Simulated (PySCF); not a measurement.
## ClThN, singlet: structure and spectrum

These are results of PBE0 in PySCF with Th Stuttgart RSC 1997 with ECP60, N def2-SVP, Cl def2-SVP; scalar-relativistic core potentials, no spin–orbit coupling; density-fitted integrals, not measurements.

The structure is a higher-order saddle point with 2 imaginary modes (one degenerate set).

Coordinates in bohr (charge 0 multiplicity 1):
```
Th    0.0000    0.0000   -0.4737
N     0.0000    0.0000   -3.8623
Cl    0.0000    0.0000    4.6900
```

- Point group: C∞v
- Bond lengths: Th–Cl 2.733 Å, Th–N 1.793 Å
- Bond angles: Cl–Th–N 180.0°
- Highest occupied level: -5.68 eV
- Dipole moment: 1.89 D
- Zero-point energy (real modes): 7.9 kJ/mol
- Principal quadrupole moments (Buckingham, traceless) about the centre of mass: -32.18, 16.09, 16.09 D Å
- Rotational constants: 0.05844 cm⁻¹
- Principal polarisabilities: 53.2, 53.2, 83.0 bohr³
- Lowest empty level: -2.53 eV

Harmonic modes (masses in u: Th 232.038, N 14.003, Cl 34.969):
```csv
symmetry,ω (cm⁻¹),"IR (km/mol, summed over degenerate members)",μ (u),type
π,90i,–,17.36,bend
σ+,280,57.4,38.51,stretch
σ+,1037,240,14.78,stretch
```

In C∞v the vibrations span π + 2σ+.

Charges (e):
```json
{"atom": "Th1", "Mulliken": "0.58", "Löwdin": "-0.34", "polar tensor": "2.00", "Mayer order to Th1": "–"}
{"atom": "N2", "Mulliken": "-0.29", "Löwdin": "0.12", "polar tensor": "-1.23", "Mayer order to Th1": "3.09"}
{"atom": "Cl3", "Mulliken": "-0.30", "Löwdin": "0.22", "polar tensor": "-0.77", "Mayer order to Th1": "1.22"}
```

Mulliken populations on Th1 (electrons outside its core potential): s 4.28, p 12.20, d 11.87, f 1.06.

This need not be the most stable arrangement of these atoms. At this level a singlet minimum of Cs symmetry lies 28 kJ/mol below this structure. With an element this heavy the missing spin–orbit coupling can shift these numbers.

The final relaxation and frequency run took about 100 core-seconds on a shared host.
